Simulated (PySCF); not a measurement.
**Two-component Hartree-Fock for Po³⁺ (polonium, charge +3)**

Start: [Xe] 4f14 5d10 6s2 6p1; 6p1/2 filled at m_j = +1/2. Calculated with PySCF 2.14 in x2c-TZVPPall-2c (11s11p9d3f, 110 functions): generalised Hartree-Fock with the X2C-1e Hamiltonian and a Gaussian nucleus; one run each with spin-orbit coupling (SO) switched off, then screened by Boettger's factors.

```json
{"spinor shell": "1s1/2", "electrons": "2", "ε, spin-free (eV)": "-93674.3", "ε, screened SO (eV)": "-93628.9", "weight of nominal j (screened SO)": "1.000", "rms radius, screened SO (bohr)": "0.0175"}
{"spinor shell": "2s1/2", "electrons": "2", "ε, spin-free (eV)": "-17094.2", "ε, screened SO (eV)": "-17079.5", "weight of nominal j (screened SO)": "1.000", "rms radius, screened SO (bohr)": "0.0706"}
{"spinor shell": "2p1/2", "electrons": "2", "ε, spin-free (eV)": "-14610.1", "ε, screened SO (eV)": "-16393.6", "weight of nominal j (screened SO)": "1.000", "rms radius, screened SO (bohr)": "0.0596"}
{"spinor shell": "2p3/2", "electrons": "4", "ε, spin-free (eV)": "-14610.1", "ε, screened SO (eV)": "-13932.7", "weight of nominal j (screened SO)": "1.000", "rms radius, screened SO (bohr)": "0.0681"}
{"spinor shell": "3s1/2", "electrons": "2", "ε, spin-free (eV)": "-4246.5", "ε, screened SO (eV)": "-4241.3", "weight of nominal j (screened SO)": "1.000", "rms radius, screened SO (bohr)": "0.180"}
{"spinor shell": "3p1/2", "electrons": "2", "ε, spin-free (eV)": "-3528.9", "ε, screened SO (eV)": "-3932.0", "weight of nominal j (screened SO)": "1.000", "rms radius, screened SO (bohr)": "0.172"}
{"spinor shell": "3p3/2", "electrons": "4", "ε, spin-free (eV)": "-3528.9", "ε, screened SO (eV)": "-3371.7", "weight of nominal j (screened SO)": "1.000", "rms radius, screened SO (bohr)": "0.189"}
{"spinor shell": "3d3/2", "electrons": "4", "ε, spin-free (eV)": "-2804.2", "ε, screened SO (eV)": "-2872.3", "weight of nominal j (screened SO)": "1.000", "rms radius, screened SO (bohr)": "0.165"}
{"spinor shell": "3d5/2", "electrons": "6", "ε, spin-free (eV)": "-2804.2", "ε, screened SO (eV)": "-2754.3", "weight of nominal j (screened SO)": "1.000", "rms radius, screened SO (bohr)": "0.170"}
{"spinor shell": "4s1/2", "electrons": "2", "ε, spin-free (eV)": "-1050.9", "ε, screened SO (eV)": "-1048.9", "weight of nominal j (screened SO)": "1.000", "rms radius, screened SO (bohr)": "0.393"}
{"spinor shell": "4p1/2", "electrons": "2", "ε, spin-free (eV)": "-811.90", "ε, screened SO (eV)": "-912.71", "weight of nominal j (screened SO)": "1.000", "rms radius, screened SO (bohr)": "0.396"}
{"spinor shell": "4p3/2", "electrons": "4", "ε, spin-free (eV)": "-811.90", "ε, screened SO (eV)": "-771.70", "weight of nominal j (screened SO)": "1.000", "rms radius, screened SO (bohr)": "0.431"}
{"spinor shell": "4d3/2", "electrons": "4", "ε, spin-free (eV)": "-535.36", "ε, screened SO (eV)": "-550.45", "weight of nominal j (screened SO)": "1.000", "rms radius, screened SO (bohr)": "0.437"}
{"spinor shell": "4d5/2", "electrons": "6", "ε, spin-free (eV)": "-535.36", "ε, screened SO (eV)": "-523.41", "weight of nominal j (screened SO)": "1.000", "rms radius, screened SO (bohr)": "0.448"}
{"spinor shell": "4f5/2", "electrons": "6", "ε, spin-free (eV)": "-230.63", "ε, screened SO (eV)": "-232.84", "weight of nominal j (screened SO)": "1.000", "rms radius, screened SO (bohr)": "0.465"}
{"spinor shell": "4f7/2", "electrons": "8", "ε, spin-free (eV)": "-230.63", "ε, screened SO (eV)": "-226.88", "weight of nominal j (screened SO)": "1.000", "rms radius, screened SO (bohr)": "0.467"}
{"spinor shell": "5s1/2", "electrons": "2", "ε, spin-free (eV)": "-226.25", "ε, screened SO (eV)": "-225.43", "weight of nominal j (screened SO)": "1.000", "rms radius, screened SO (bohr)": "0.865"}
{"spinor shell": "5p1/2", "electrons": "2", "ε, spin-free (eV)": "-155.61", "ε, screened SO (eV)": "-175.22", "weight of nominal j (screened SO)": "1.000", "rms radius, screened SO (bohr)": "0.924"}
{"spinor shell": "5p3/2", "electrons": "4", "ε, spin-free (eV)": "-155.61", "ε, screened SO (eV)": "-147.19", "weight of nominal j (screened SO)": "1.000", "rms radius, screened SO (bohr)": "1.01"}
{"spinor shell": "5d3/2", "electrons": "4", "ε, spin-free (eV)": "-71.620", "ε, screened SO (eV)": "-73.420", "weight of nominal j (screened SO)": "1.000", "rms radius, screened SO (bohr)": "1.22"}
{"spinor shell": "5d5/2", "electrons": "6", "ε, spin-free (eV)": "-71.620", "ε, screened SO (eV)": "-69.471", "weight of nominal j (screened SO)": "1.000", "rms radius, screened SO (bohr)": "1.26"}
{"spinor shell": "6s1/2", "electrons": "2", "ε, spin-free (eV)": "-47.415", "ε, screened SO (eV)": "-47.160", "weight of nominal j (screened SO)": "0.998", "rms radius, screened SO (bohr)": "2.08"}
{"spinor shell": "6p1/2", "electrons": "1", "ε, spin-free (eV)": "-34.534", "ε, screened SO (eV)": "-37.156", "weight of nominal j (screened SO)": "1.000", "rms radius, screened SO (bohr)": "2.37"}
```

```csv
quantity,spin-free,screened SO
E (hartree),-22173.13144,-22217.89618
M_J,1/2,1/2
⟨J²⟩,1.244,0.756
⟨L²⟩,2.018,2.218
⟨S²⟩,0.756,0.957
```

Each row is a mean over spinors that exchange with the open shell spreads, by up to 0.833 eV (6s1/2).

Breit and QED terms are absent; they matter most for the inner s and p1/2 levels.

Densities and radii are taken from the X2C orbitals without a picture-change correction, which distorts them close to the nucleus.

Without spin-orbit coupling the j labels of p, d and f shells carry no meaning; the spin-free column gives the mean over the occupied spinors of each nl shell, and its ⟨J²⟩ belongs to a mixture of degenerate components.
